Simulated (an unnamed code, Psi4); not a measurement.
Atomisation energy: 6 cases among fluorocarbons and fluorinated organics, in kcal/mol, species as SMILES. Set-up: no dispersion term unless named; no spin-orbit coupling; UHF or UKS for open shells; valence correlation only; non-relativistic; atomisation electronic, to ground-state atoms; 6-311+G** with 5d; 6-31G* and kin with 6d, 5d where marked. CBS(X,Y): correlation extrapolated as X^-3; Hartree-Fock from the larger set (for Q and 5 zeta extrapolated as (X+1)exp(-9√X)). The bracket is a focal-point correction in the basis named. First-principles rows: single points at B3LYP-D3(BJ) geometries (unnamed code).

Coupled cluster (unnamed code) is a level with limits of its own, used here on species with T1 under 0.025 (0.045 for open shells) and stable references: (a) RI-MP2/CBS(aug-cc-pVTZ,aug-cc-pVQZ)+[CCSD(T)-MP2]/aug-cc-pVTZ; (b) RI-MP2/CBS(cc-pVTZ,cc-pVQZ)+[CCSD(T)-MP2]/cc-pVTZ; (c) CCSD(T)/CBS(cc-pVQZ,cc-pV5Z).

| species | atoms | coupled cluster | difference of HF/6-31G* (unnamed code) | difference of B3LYP/6-311+G** (unnamed code) | difference of PBE0/6-31G* (unnamed code) | difference of PBE0/6-311+G** (unnamed code) | difference of wB97X-D/6-311+G** (Psi4) | difference of PBE0/def2-TZVPD (unnamed code) | difference of wB97X-V/def2-TZVPD (unnamed code) |
|---|---|---|---|---|---|---|---|---|---|
| F/C=C/F | 6 | 575.0 (a) | -178.0 | -9.4 | 5.2 | -2.9 | -7.4 | 3.4 | 0.3 |
| FC(F)(F)C [1,1,1-trifluoroethane] | 8 | 759.9 (c) | -215.9 | -17.1 | 10.1 | -6.8 | -10.3 | 1.2 | 1.9 |
| CCF | 8 | 719.4 (c) | -180.6 | -5.7 | 2.8 | -2.5 | -4.3 | 0.6 | 1.0 |
| CC(F)F | 8 | 737.7 (c) | -199.1 | -10.7 | 5.5 | -4.4 | -6.9 | 0.9 | 1.5 |
| C(CF)C | 11 | 1015.3 (a) | -251.9 | -11.2 | 4.4 | -3.7 | -7.1 | 0.1 | -0.3 |
| O=C[C@@H]1C[C@H]1F | 11 | 1119.2 (b) | -324.9 | -15.4 | 14.3 | 4.1 | -6.5 | 11.2 | 5.0 |

| level | cases | mean signed difference | mean absolute difference | median absolute difference | largest absolute difference |
|---|---|---|---|---|---|
| HF/6-31G* (unnamed code) | 6 | -225.07 | 225.07 | 207.50 | 324.9 |
| B3LYP/6-311+G** (unnamed code) | 6 | -11.58 | 11.58 | 10.95 | 17.1 |
| PBE0/6-31G* (unnamed code) | 6 | 7.05 | 7.05 | 5.35 | 14.3 |
| PBE0/6-311+G** (unnamed code) | 6 | -2.70 | 4.07 | 3.90 | 6.8 |
| wB97X-D/6-311+G** (Psi4) | 6 | -7.08 | 7.08 | 7.00 | 10.3 |
| PBE0/def2-TZVPD (unnamed code) | 6 | 2.90 | 2.90 | 1.05 | 11.2 |
| wB97X-V/def2-TZVPD (unnamed code) | 6 | 1.57 | 1.67 | 1.25 | 5.0 |

HF/6-31G* lies above in 0 of 6 cases and within 2 kcal/mol in 0; mean signed difference -225.07 kcal/mol, mean absolute 225.07 kcal/mol (193.40 over the 4 cases of up to 8 atoms, 288.40 over the larger). These figures hold for the species listed.

How the rows were picked: cases drawn at random among the computed members of the class with clean coupled-cluster diagnostics. The batch they came from held 12 cases of this property in the class: 0 with a tabulated value, 12 with clean coupled cluster alone, 0 with neither, which enter no statistics. The levels are drawn from those run on every case listed, the commonest habits more often. No case is left out for the size of its miss. Left out are saddle points of the reference geometry, anions that the best level run finds unbound, excited spin states, species near biochemistry, 298 K rows of species without real B3LYP wavenumbers, cases with under five habitual levels, runs that failed or that the program found above a lower state of the same kind, table entries that another table contradicts, and a share of species set aside by lot.
